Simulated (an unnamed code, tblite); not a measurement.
Removing and adding an electron: tetramethylammonium tetrafluoroborate (C4H12BF4N). Total charge 0; singlet. Geometry: PBE-D4/def2-SVP. The unnamed code, gas phase; energy differences of separate SCF runs; the oxidised species was run as a doublet alone; the reduced species was run as a doublet alone.

| atom | x (Å) | y (Å) | z (Å) |
| --- | --- | --- | --- |
| C1 | 1.897 | 1.133 | -0.793 |
| N2 | 0.689 | 0.414 | -0.285 |
| C3 | 0.608 | 0.549 | 1.216 |
| C4 | 0.779 | -1.048 | -0.647 |
| C5 | -0.552 | 1.009 | -0.903 |
| H6 | 2.799 | 0.713 | -0.312 |
| H7 | 1.962 | 1.002 | -1.889 |
| H8 | 1.810 | 2.208 | -0.550 |
| H9 | 0.610 | 1.626 | 1.466 |
| H10 | -0.331 | 0.071 | 1.556 |
| H11 | 1.489 | 0.051 | 1.658 |
| H12 | 0.758 | -1.134 | -1.749 |
| H13 | 1.731 | -1.442 | -0.249 |
| H14 | -0.084 | -1.573 | -0.193 |
| H15 | -0.457 | 0.942 | -2.002 |
| H16 | -0.624 | 2.066 | -0.587 |
| H17 | -1.428 | 0.431 | -0.550 |
| F18 | -1.157 | -1.995 | 1.489 |
| B19 | -2.367 | -1.426 | 0.976 |
| F20 | -2.275 | -1.458 | -0.451 |
| F21 | -3.479 | -2.093 | 1.434 |
| F22 | -2.376 | -0.046 | 1.364 |

The xTB rows come from tblite. HOMO above LUMO, or a gap near zero within one spin, warns that the state may not be the lowest or that an electron is smeared out.

| level | −HOMO (eV) | vertical IE (eV) | −LUMO (eV) | vertical EA (eV) | HOMO–LUMO gap (eV) | IE − EA (eV) | remarks |
| --- | --- | --- | --- | --- | --- | --- | --- |
| GFN1-xTB | 11.72 | 15.46 | 5.55 | 2.49 | 6.16 | 12.97 | – |
| GFN2-xTB | 11.21 | 14.78 | 3.50 | 0.39 | 7.71 | 14.39 | – |
| LDA (SPW92)/def2-TZVP | 7.23 | – | 1.46 | -0.55 | 5.76 | – | HOMO above zero (-1 doublet) |
| PBE-D4/def2-TZVP | 6.91 | 10.49 | 1.19 | -0.73 | 5.72 | 11.22 | HOMO above zero (-1 doublet), gap within one spin near zero (+1 doublet) |
| PBE0-D4/def2-TZVP | 9.02 | 11.45 | 0.35 | -0.96 | 8.67 | 12.41 | HOMO above zero (-1 doublet) |

Relaxing the reduced species (PBE-D4/def2-SVP) changes its energy by -0.19 eV at PBE-D4/def2-TZVP, so the adiabatic electron affinity to this nearest minimum is -0.54 eV. At PBE0-D4/def2-TZVP it is -0.83 eV. The highest occupied level of the relaxed charge -1 doublet lies above zero (up to 2.37 eV). By energy differences, losing it releases 0.54 eV (each at its own geometry, to the charge 0 singlet, at PBE-D4/def2-TZVP).  Run but left out: LDA (SPW92)/def2-TZVP (charge +1 doublet: an occupied level 0.07 eV above an empty one).   A HOMO above zero means that the electron is unbound at that level or that self-interaction error raises the level; the energy of removing that electron tells which. Raw xTB energy differences between charge states are shifted by several eV; the methods need an empirical correction for them. Sets without diffuse functions give affinities that are too small. A negative affinity means that the extra electron isn't bound; its size then hangs on the basis.

Cost (inputs of 22 atoms) on Arm Neoverse V2, for example: PBE-D4/def2-TZVP single point in the unnamed code (4 runs), 6.5 to 40 s each on 4 threads; PBE0-D4/def2-TZVP single point in the unnamed code (3 runs), 19 s to 2.3 min each on 4 threads. The hosts were shared, so the times are rough. The unnamed code was a development build.
